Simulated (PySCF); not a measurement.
Isomers of C9H8S, from PBE0-D3(BJ)/def2-SVP geometry optimisation, gas phase in PySCF. One conformer each, no zero-point energy, no frequencies.

Question: Which is lowest in electronic energy at this level?
A. 6-methylbenzo[b]thiophene, `Cc1ccc2ccsc2c1`: A = 2667, B = 880.2, C = 664.6 MHz, dipole 0.63 D
B. `[CH:1]#[C:2][c:3]1[cH:4][cH:5][c:6]([S:7][CH3:8])[cH:9][cH:10]1` with C5–C6–S7–C8 180°: A = 4099, B = 559.4, C = 493.8 MHz, dipole 1.72 D
C. `[CH3:1][C:2]#[C:3][c:4]1[cH:5][cH:6][cH:7][cH:8][c:9]1[SH:10]` with C8–C9–S10–H 180°: A = 1735, B = 818.5, C = 558.1 MHz, dipole 1.68 D

Answer: A. That is `c1(ccc2c(c1)scc2)C` (6-methylbenzo[b]thiophene), 45.4 kcal/mol below the next.

| SMILES | mapped SMILES | E (Eh) | relative (kcal/mol) | relative (kJ/mol) | dipole (D) |
| --- | --- | --- | --- | --- | --- |
| Cc1ccc2ccsc2c1 | [CH3:1][c:2]1[cH:3][cH:4][c:5]2[cH:6][cH:7][s:8][c:9]2[cH:10]1 | -745.07275 | 0.0 | 0.0 | 0.63 |
| CC#Cc1ccccc1S | [CH3:1][C:2]#[C:3][c:4]1[cH:5][cH:6][cH:7][cH:8][c:9]1[SH:10] | -745.00033 | 45.4 | 190.1 | 1.68 |
| C#Cc1ccc(SC)cc1 | [CH:1]#[C:2][c:3]1[cH:4][cH:5][c:6]([S:7][CH3:8])[cH:9][cH:10]1 | -744.98356 | 56.0 | 234.2 | 1.72 |

As drawn, the highest has a C≡C bond, which the lowest lacks.

Time and hardware: 3 timed runs behind this (PBE0-D3(BJ)/def2-SVP geometry optimisation; inputs of 18 atoms) took 89 s to 3.3 min of wall time each, on one thread of Arm Neoverse N1 (where recorded). Some hosts were shared with other jobs.
